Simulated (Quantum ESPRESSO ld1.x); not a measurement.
Cm LVII, configuration [Kr] 4d4. Calculated with ld1.x of Quantum ESPRESSO 7.5: scalar-relativistic Kohn-Sham, LDA (Slater exchange, Perdew-Zunger correlation), spin-polarised, spherical densities, point nucleus; open shells are filled with parallel spins first.

Radial electron density D(r) = 4 pi r^2 rho(r):

| r (bohr) | D(r) (e/bohr) | spin D(r) |
|---|---|---|
| 0.001109 | 31.81 | -0.000623 |
| 0.001432 | 42.99 | -0.000830 |
| 0.001836 | 56.53 | -0.00107 |
| 0.002371 | 73.24 | -0.00135 |
| 0.003039 | 91.43 | -0.00164 |
| 0.003925 | 110.6 | -0.00189 |
| 0.00503 | 127.0 | -0.00200 |
| 0.006497 | 138.2 | -0.00179 |
| 0.008326 | 140.6 | -0.000656 |
| 0.01076 | 134.4 | 0.00371 |
| 0.01378 | 125.5 | 0.0185 |
| 0.01766 | 124.2 | 0.0671 |
| 0.02281 | 140.4 | 0.222 |
| 0.02924 | 169.4 | 0.631 |
| 0.03777 | 189.5 | 1.63 |
| 0.0484 | 178.2 | 3.47 |
| 0.06252 | 149.9 | 6.07 |
| 0.08011 | 148.9 | 7.65 |
| 0.1035 | 172.2 | 5.65 |
| 0.1326 | 155.2 | 1.01 |
| 0.1713 | 93.08 | 1.50 |
| 0.2195 | 65.06 | 11.3 |
| 0.2836 | 63.47 | 18.3 |
| 0.3634 | 36.64 | 11.9 |
| 0.4656 | 8.939 | 3.28 |
| 0.6015 | 0.7057 | 0.303 |
| 0.7708 | 0.01693 | 0.00867 |

D(r) has 4 maxima, at r = 0.00787, 0.0393, 0.110, 0.256 bohr, and minima at 0.0160, 0.0711, 0.227 bohr, inside which lie 1.82, 10.77, 29.58 electrons.

Run time: the calculation behind this needed 0.9 s on one thread (processor not recorded).
